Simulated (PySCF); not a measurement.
C4H5N3.
Structure used (GFN2-xTB), in Å, numbered top down from 1:
```
atom  x, y, z in Å
C1    -1.5840   -0.0144   -0.4736
C2    -0.1599    0.0064   -0.0421
C3     0.7606    0.9590   -0.4764
N4     2.0262    0.9333   -0.0890
N5     2.4468    0.0143    0.7123
N6     1.6660   -0.9033    1.1746
C7     0.3894   -0.9356    0.8277
H8    -1.9026    0.9717   -0.8041
H9    -2.2250   -0.3521    0.3382
H10   -1.7027   -0.7086   -1.3065
H11    0.4860    1.7627   -1.1471
H12   -0.1996   -1.7340    1.2599
```

Computed with TDDFT B3LYP/def2-SVPD, vertical, gas phase, core orbitals frozen in the response in PySCF.

Transition dipole moments from the ground state, in atomic units and in the frame of the coordinates above (overall signs are arbitrary), for the states with f of 0.002 or more among the lowest 7:

```tsv
state	E (eV)	μx	μy	μz
S1	3.455	-0.042	0.114	0.158
S4	4.187	0.059	-0.129	-0.168
S5	5.866	0.016	0.212	-0.154
S6	6.048	0.129	0.003	0.041
S7	6.438	0.758	0.016	0.257
```

(1) What oscillator strength does each state have?

(2) What peak molar absorption coefficient would the strongest computed level give as a lone Gaussian band 0.4 eV wide at half height?

Answers

(1) f = (2/3) ΔE |μ|² with ΔE in hartree (27.2114 eV).

| state | \|μ\|² (au) | \|μ\| (D) | f |
| --- | --- | --- | --- |
| S1 | 0.040 | 0.51 | 0.003 |
| S4 | 0.048 | 0.56 | 0.005 |
| S5 | 0.069 | 0.67 | 0.010 |
| S6 | 0.018 | 0.34 | 0.003 |
| S7 | 0.642 | 2.04 | 0.101 |

(2) ε(max) = 2.175×10⁸ f / FWHM, with the width in cm⁻¹. S7: 2.175×10⁸ × 0.1012 / 3226 ≈ 6800 L mol⁻¹ cm⁻¹.

Rough CPU time on one thread of a shared machine: about 70 s (with the writing of density and orbital grids).

Time and hardware: the TDDFT B3LYP/def2-SVPD run behind this (12 atoms in its input) took 76 s on one thread (processor not recorded).
